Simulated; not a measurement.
Results of a calculation; reference values are marked as such.
Species: the mendelevium ion Md8+. Configuration: [Rn] 5f7.

Code: a radial shooting solver on a logarithmic mesh with Libxc functionals. Model: scalar-relativistic Kohn-Sham, PBE, spin-polarised, spherical densities, finite nucleus; open shells are filled with parallel spins first (spin-orbit coupling, left out, can overturn this in heavy ions); Fermi nuclear charge, rms radius 5.89 fm (estimated from 0.836 A^(1/3) + 0.57 fm).

Energy parts (eV):
| part | energy |
|---|---|
| total | -968507.26 |
| kinetic | 1190118.56 |
| electron-nucleus | -2486473.85 |
| Hartree | 342965.70 |
| exchange-correlation | -15117.67 |

Orbitals (lengths in bohr, moments of r in powers of bohr; r(90%) holds 90 % of the orbital's charge):
orbital	occ.	eigenvalue (eV)	r(90%)	<r^4>	<r>
1s down	1	-146346.5	0.0221	1.171e-07	0.01181
1s up	1	-146346.5	0.0221	1.171e-07	0.01181
2s up	1	-28508.36	0.0777	0.00001525	0.04951
2s down	1	-28508.31	0.0777	0.00001525	0.04951
2p up	3	-22835.86	0.0779	0.00001547	0.04751
2p down	3	-22835.81	0.0779	0.00001547	0.04751
3s up	1	-7509.782	0.189	0.0005363	0.1281
3s down	1	-7508.427	0.189	0.0005361	0.1281
3p up	3	-5967.813	0.202	0.0006937	0.1346
3p down	3	-5966.359	0.202	0.0006936	0.1346
3d up	5	-4817.748	0.190	0.0005441	0.1231
3d down	5	-4816.594	0.190	0.0005438	0.1231
4s up	1	-2113.354	0.392	0.01033	0.2747
4s down	1	-2112.513	0.393	0.01033	0.2747
4p up	3	-1611.359	0.433	0.01515	0.3002
4p down	3	-1610.667	0.433	0.01514	0.3002
4d up	5	-1173.121	0.457	0.01857	0.3101
4d down	5	-1172.332	0.457	0.01853	0.3100
4f up	7	-733.3412	0.458	0.01858	0.2992
4f down	7	-732.0593	0.458	0.01850	0.2991
5s up	1	-593.3209	0.780	0.1641	0.5548
5s down	1	-589.3023	0.778	0.1625	0.5533
5p up	3	-431.0246	0.889	0.2749	0.6278
5p down	3	-425.9934	0.887	0.2726	0.6261
5d up	5	-278.2758	1.03	0.4894	0.7148
5d down	5	-272.6508	1.03	0.4897	0.7137
6s up	1	-182.8992	1.58	2.783	1.132
6s down	1	-178.6482	1.60	2.893	1.142
6p up	3	-136.7097	1.87	5.427	1.334
5f up	7	-134.5112	1.35	1.416	0.8961
6p down	3	-133.7405	1.90	5.696	1.351
5f down	0	-129.0341	1.37	1.504	0.9047

The highest occupied level is 6p down at -133.74 eV. The electron density at the nucleus is 1.496e+07 e/bohr^3 (large components only). The spin density at the nucleus is -30.7 e/bohr^3 (1s 0.1, 2s -7.6, 3s -53.5, 4s 49.5, 5s -163.8, 6s 144.5). Spin moment in Bohr magnetons: 7. For comparison, the ionisation energy in NIST's Atomic Spectra Database is 144 eV (theoretical). In exact Kohn-Sham theory the highest level is minus the ionisation energy, but local and semilocal functionals leave it too shallow, through self-interaction and a potential that decays too fast; potentials with the right tail come closer.

Cost: the calculation behind this took 0.31 s (wall time) on one thread (processor not recorded).
